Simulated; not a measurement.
By single points with PBE0-D3(BJ)/def2-SVP, the state of multiplicity 3 lies within 0.02 eV of this one, so their order isn't settled. The geometry has D4d symmetry (within 0.05 Å) and had no frequency check at the DFT level, so a distortion to lower symmetry isn't ruled out.

Species: C8MgO8 (charge 0, multiplicity 1).

Method: PBE0-D3(BJ)/def2-SVP run with an electronic-structure code. No frequencies were computed at this level.

Input:
```yaml
crystal:
  periodic: [false, false, false]
  atoms:
    - { symbol: Mg, position_ang: [0.021, -0.0255, 0.003] }
    - { symbol: C, position_ang: [1.9549, -0.0045, 1.4667] }
    - { symbol: O, position_ang: [2.8524, -0.0023, 2.1442] }
    - { symbol: C, position_ang: [0.0338, 1.9623, 1.4653] }
    - { symbol: O, position_ang: [-0.0023, 2.8653, 2.1423] }
    - { symbol: C, position_ang: [-1.9633, 0.0048, 1.4664] }
    - { symbol: O, position_ang: [-2.8619, -0.002, 2.1531] }
    - { symbol: C, position_ang: [0.016, -1.9545, 1.4638] }
    - { symbol: O, position_ang: [-0.0013, -2.8666, 2.1722] }
    - { symbol: C, position_ang: [1.3838, 1.3835, -1.4612] }
    - { symbol: O, position_ang: [2.0225, 2.0279, -2.1464] }
    - { symbol: C, position_ang: [-1.3796, 1.3869, -1.4645] }
    - { symbol: O, position_ang: [-2.0585, 2.041, -2.1648] }
    - { symbol: C, position_ang: [-1.4021, -1.3832, -1.4642] }
    - { symbol: O, position_ang: [-2.0347, -2.0416, -2.1549] }
    - { symbol: C, position_ang: [1.386, -1.3719, -1.4637] }
    - { symbol: O, position_ang: [2.0333, -2.0197, -2.1572] }
basis:
  gaussian: { orbitals: def2-svp }
hamiltonian:
  xc: pbe0
  dispersion: d3bj
relax:
  max_steps: 150
```

Output:

```
Functional definition: PBE0
2566 factors; integrals over basis functions are off by at most 1.4e-4 eV
mean field evaluation 1: about -30050.0482 eV, gradient 7.8e1 eV
mean field evaluation 2: about -30004.6703 eV, gradient 1.8e2 eV
mean field evaluation 4: about -30060.2951 eV, gradient 4.3e0 eV
mean field evaluation 8: about -30060.5139 eV, gradient 5.0e-1 eV
mean field evaluation 16: about -30060.5147 eV, gradient 2.3e-3 eV
mean field evaluation 32: about -30060.2397 eV, gradient 2.6e0 eV
mean field -30060.51465078 eV, -1104.7035376676 hartree, gradient 2.5e-5 eV, S^2 0.000000; 4 other end points of the search recorded, 0 dependent functions left out
reference -30060.51468050 eV, -1104.7035387597 hartree; 62, 62 occupied and 180, 180 virtual orbitals, 2566 factors
relax step   1: F+E_penalty+E_count = -30061.08414561 eV  Δ(F+E_penalty+E_count) = +0.000e0 eV  max|allowed force component| = 2.210e0 eV/Å  Δτ_max = 0.0000 Å  (83 SCF iters, accepted)
these checks for a lower state are left out or cut short: starts, cluster_reference, orbital_swaps, neighbouring_geometries, increment
2566 factors; integrals over basis functions are off by at most 1.2e-4 eV
mean field -30060.80240991 eV, -1104.7141126205 hartree, gradient 2.8e-5 eV, S^2 0.000000; 0 other end points of the search recorded, 0 dependent functions left out
reference -30060.80244372 eV, -1104.7141138629 hartree; 62, 62 occupied and 180, 180 virtual orbitals, 2566 factors
relax step   2: F+E_penalty+E_count = -30061.40901370 eV  Δ(F+E_penalty+E_count) = -3.249e-1 eV  max|allowed force component| = 2.556e-1 eV/Å  Δτ_max = 0.1914 Å  (43 SCF iters, accepted)
these checks for a lower state are left out or cut short: starts, cluster_reference, orbital_swaps, neighbouring_geometries, increment
2566 factors; integrals over basis functions are off by at most 1.2e-4 eV
mean field -30060.81445711 eV, -1104.7145553468 hartree, gradient 2.3e-5 eV, S^2 0.000000; 0 other end points of the search recorded, 0 dependent functions left out
reference -30060.81449152 eV, -1104.7145566115 hartree; 62, 62 occupied and 180, 180 virtual orbitals, 2566 factors
relax step   3: F+E_penalty+E_count = -30061.42198324 eV  Δ(F+E_penalty+E_count) = -1.297e-2 eV  max|allowed force component| = 8.127e-2 eV/Å  Δτ_max = 0.0669 Å  (44 SCF iters, accepted)
these checks for a lower state are left out or cut short: starts, cluster_reference, orbital_swaps, neighbouring_geometries, increment
2566 factors; integrals over basis functions are off by at most 1.2e-4 eV
mean field -30060.81850489 eV, -1104.7147041001 hartree, gradient 1.7e-5 eV, S^2 0.000000; 0 other end points of the search recorded, 0 dependent functions left out
reference -30060.81853971 eV, -1104.7147053797 hartree; 62, 62 occupied and 180, 180 virtual orbitals, 2566 factors
relax step   4: F+E_penalty+E_count = -30061.42476195 eV  Δ(F+E_penalty+E_count) = -2.779e-3 eV  max|allowed force component| = 3.467e-2 eV/Å  Δτ_max = 0.0228 Å  (44 SCF iters, accepted)
these checks for a lower state are left out or cut short: starts, cluster_reference, orbital_swaps, neighbouring_geometries, increment
2566 factors; integrals over basis functions are off by at most 1.2e-4 eV
mean field evaluation 64: about -30060.6157 eV, gradient 1.5e0 eV
mean field -30060.81878974 eV, -1104.7147145680 hartree, gradient 2.9e-5 eV, S^2 0.000000; 0 other end points of the search recorded, 0 dependent functions left out
reference -30060.81882493 eV, -1104.7147158614 hartree; 62, 62 occupied and 180, 180 virtual orbitals, 2566 factors
relax step   5: F+E_penalty+E_count = -30061.42513165 eV  Δ(F+E_penalty+E_count) = -3.697e-4 eV  max|allowed force component| = 1.355e-2 eV/Å  Δτ_max = 0.0122 Å  (45 SCF iters, accepted)
these checks for a lower state are left out or cut short: starts, cluster_reference, orbital_swaps, neighbouring_geometries, increment
2566 factors; integrals over basis functions are off by at most 1.2e-4 eV
mean field -30060.81880574 eV, -1104.7147151560 hartree, gradient 2.8e-5 eV, S^2 0.000000; 0 other end points of the search recorded, 0 dependent functions left out
reference -30060.81884146 eV, -1104.7147164690 hartree; 62, 62 occupied and 180, 180 virtual orbitals, 2566 factors
relax step   6: F+E_penalty+E_count = -30061.42531310 eV  Δ(F+E_penalty+E_count) = -1.814e-4 eV  max|allowed force component| = 1.157e-2 eV/Å  Δτ_max = 0.0102 Å  (43 SCF iters, accepted)
these checks for a lower state are left out or cut short: starts, cluster_reference, orbital_swaps, neighbouring_geometries, increment
2566 factors; integrals over basis functions are off by at most 1.2e-4 eV
mean field -30060.81883866 eV, -1104.7147163660 hartree, gradient 2.7e-5 eV, S^2 0.000000; 0 other end points of the search recorded, 0 dependent functions left out
reference -30060.81887469 eV, -1104.7147176898 hartree; 62, 62 occupied and 180, 180 virtual orbitals, 2566 factors
relax step   7: F+E_penalty+E_count = -30061.42535208 eV  Δ(F+E_penalty+E_count) = -3.898e-5 eV  max|allowed force component| = 7.242e-3 eV/Å  Δτ_max = 0.0057 Å  (40 SCF iters, accepted)
2566 factors; integrals over basis functions are off by at most 1.2e-4 eV
mean field evaluation 96: about -30060.8188 eV, gradient 3.2e-2 eV
mean field -30060.81883866 eV, -1104.7147163660 hartree, gradient 2.7e-5 eV, S^2 0.000000; 3 other end points of the search recorded, 0 dependent functions left out
reference -30060.81887469 eV, -1104.7147176898 hartree; 62, 62 occupied and 180, 180 virtual orbitals, 2566 factors
Total energy: -30061.42538811 eV, -1104.7370066470 hartree
Atom 0 at    -0.000326    -0.000116    -0.000020 Å, force     0.003558    -0.003677    -0.000168 eV/Å
Atom 1 at     1.920968     0.000953     1.326860 Å, force     0.002278    -0.000146    -0.000239 eV/Å
Atom 2 at     2.806013     0.002004     2.043621 Å, force    -0.003075    -0.000103    -0.001152 eV/Å
Atom 3 at     0.001064     1.919516     1.327224 Å, force     0.000255     0.006016     0.005715 eV/Å
Atom 4 at     0.002004     2.804104     2.044606 Å, force    -0.000280    -0.004211    -0.003478 eV/Å
Atom 5 at    -1.917423    -0.000279     1.331186 Å, force    -0.007242     0.000486     0.002574 eV/Å
Atom 6 at    -2.800752     0.000089     2.050137 Å, force     0.005753    -0.000099    -0.003228 eV/Å
Atom 7 at     0.001587    -1.919649     1.329781 Å, force     0.000393     0.000215     0.002887 eV/Å
Atom 8 at     0.002205    -2.802518     2.049183 Å, force     0.000010     0.000636    -0.002318 eV/Å
Atom 9 at     1.355173     1.356863    -1.330826 Å, force     0.003002     0.001807    -0.002835 eV/Å
Atom 10 at     1.979784     1.981666    -2.049548 Å, force    -0.002491    -0.001968     0.002261 eV/Å
Atom 11 at    -1.359087     1.356814    -1.327723 Å, force    -0.002822     0.000375    -0.000001 eV/Å
Atom 12 at    -1.985584     1.981945    -2.044474 Å, force     0.001502    -0.000753    -0.000111 eV/Å
Atom 13 at    -1.358443    -1.357982    -1.327159 Å, force    -0.003610    -0.000926    -0.003355 eV/Å
Atom 14 at    -1.984169    -1.982883    -2.044824 Å, force     0.002570     0.001744     0.003011 eV/Å
Atom 15 at     1.356214    -1.357796    -1.329696 Å, force     0.001908    -0.000803    -0.001241 eV/Å
Atom 16 at     1.980771    -1.982830    -2.048227 Å, force    -0.001709     0.001405     0.001676 eV/Å
Dipole moment:     0.000337    -0.000796    -0.000333 e Å
```

Cost: roughly 6 core-minutes.
